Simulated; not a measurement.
A barrier at the coupled-cluster level

Start structure (CH9FSi2, closed shell), relaxed at PBE0-D4/def2-TZVP:

```csv
atom,x (Å),y (Å),z (Å)
Si1,-0.5359,-0.9955,0.2356
Si2,-0.7113,1.1473,1.1718
H3,-1.8836,-1.6181,0.3697
H4,0.4131,-1.7827,1.0698
C5,0.0062,-0.9484,-1.5545
H6,1.9505,1.2193,0.4127
F7,2.5948,0.8245,-0.1273
H8,-1.5784,2.0418,0.3590
H9,-1.2291,1.1026,2.5647
H10,0.6208,1.8356,1.2578
H11,0.0456,-1.9604,-1.9639
H12,-0.6917,-0.3636,-2.1576
H13,0.9990,-0.5024,-1.6378
```

The step: CH₈Si₂ ([CH3][SiH2][SiH3]) + HF → CH₅FSi ([CH3][SiH2][F]) + SiH₄; bonds formed: Si1–F7, Si2–H6; bonds broken: Si1–Si2, H6–F7. Basis: def2-TZVPP and def2-QZVPP; cores frozen in the correlated methods. Extrapolation: Hartree–Fock as exp(−7.88 √X), correlation as X^−2.97. Energies below are by CCSD(T) at an estimated basis limit (MP2 extrapolated from triple and quadruple zeta, plus CCSD(T) − MP2 in triple zeta).

Q: What are the electronic barrier and the energy of the step, from the start structure to the end structure? (To be estimated.)

A: Computed: Barrier 163.4 kJ/mol; step energy -131.7 kJ/mol (downhill); reverse barrier, their difference, 295.1 kJ/mol. Barrier and step energy count from the start structure, the reverse barrier from the end structure.

The saddle point: One imaginary mode of 1098i cm⁻¹.
```json
{"pair": "Si1–F7", "start (Å)": "3.64", "saddle (Å)": "1.99", "end (Å)": "1.60"}
{"pair": "Si2–H6", "start (Å)": "2.77", "saddle (Å)": "1.82", "end (Å)": "1.49"}
{"pair": "Si1–Si2", "start (Å)": "2.34", "saddle (Å)": "2.58", "end (Å)": "4.06"}
{"pair": "H6–F7", "start (Å)": "0.93", "saddle (Å)": "1.19", "end (Å)": "3.18"}
```

Zero-point energy (harmonic, PBE0-D4): ZPE is 235.0 kJ/mol at the start and 227.1 kJ/mol at the saddle, so the barrier goes from 163.4 to 155.4 kJ/mol.

T1 diagnostic: at most 0.014.

Labels in which every atom is bracketed show which atoms are joined, not bond orders.

For scale, one of the runs: CCSD(T)/def2-TZVPP, 272 basis functions, launched by `dft run in.yaml --threads 8 --pin off --events-out ev --progress --plain --max-ram 19148MiB`. Time: 100 s of wall clock on 8 CPU threads of an Arm Neoverse V1; the host was shared. Peak host memory: 6.9 GiB.
